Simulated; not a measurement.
Start from `CC[O][InH][Cl]` and change one atom or group to get `CC[O][AlH2]`.

PBE0-D4/def2-TZVP geometries, multiplicity 1. Each molecule was computed in one conformer, which needn't be the lowest.

Elements past krypton have def2 core potentials.

| property | `CC[O][InH][Cl]` |
| --- | --- |
| HOMO energy (PBE/def2-TZVPP) / eV | -6.35 |
| HOMO–LUMO gap (PBE0/def2-TZVPP) / eV | 6.30 |
| HOMO–LUMO gap (B3LYP/def2-TZVPP) / eV | 5.80 |
| LUMO energy (B3LYP/def2-TZVPP) / eV | -1.78 |
| LUMO energy (PBE/def2-TZVPP) / eV | -2.21 |
| HOMO energy (PBE0/def2-TZVPP) / eV | -7.80 |

Question: Give the same properties after the change, and the shifts. (An estimate is asked.)

Answer: Computed: 
```
                             property  `CC[O][AlH2]`  shift
    HOMO energy (PBE/def2-TZVPP) / eV          -6.57  -0.22
 HOMO–LUMO gap (PBE0/def2-TZVPP) / eV           7.06   0.76
HOMO–LUMO gap (B3LYP/def2-TZVPP) / eV           6.64   0.84
  LUMO energy (B3LYP/def2-TZVPP) / eV          -1.18   0.60
    LUMO energy (PBE/def2-TZVPP) / eV          -1.72   0.49
   HOMO energy (PBE0/def2-TZVPP) / eV          -8.02  -0.22
```

With PBE0 the HOMO falls by 0.22 eV and the LUMO rises by 0.54 eV, so the gap widens by about 0.76 eV. PBE moves the HOMO by -0.22 eV and ωB97M-V by -0.17 eV.

B3LYP here is the variant with VWN-RPA as its local correlation; programs differ in this.

Positive LUMOs are unbound, so they and the gaps depend on the basis.

Wall times of runs on species here (11 atoms): PBE0-D4/def2-TZVPP single point (2 runs), 2.6 to 3.9 s each; B97M-V/def2-TZVPP single point (2 runs), 6.5 to 15 s each; PBE0-D4/def2-TZVP relaxation (2 runs), 30 to 45 s each; PBE0-D4/def2-TZVP vibrational analysis (2 runs), 2.2 to 3.3 min each. They ran on 2 to 4 threads of Intel Xeon 6975P-C (where recorded). Some hosts were shared with other jobs. The program was a development build.
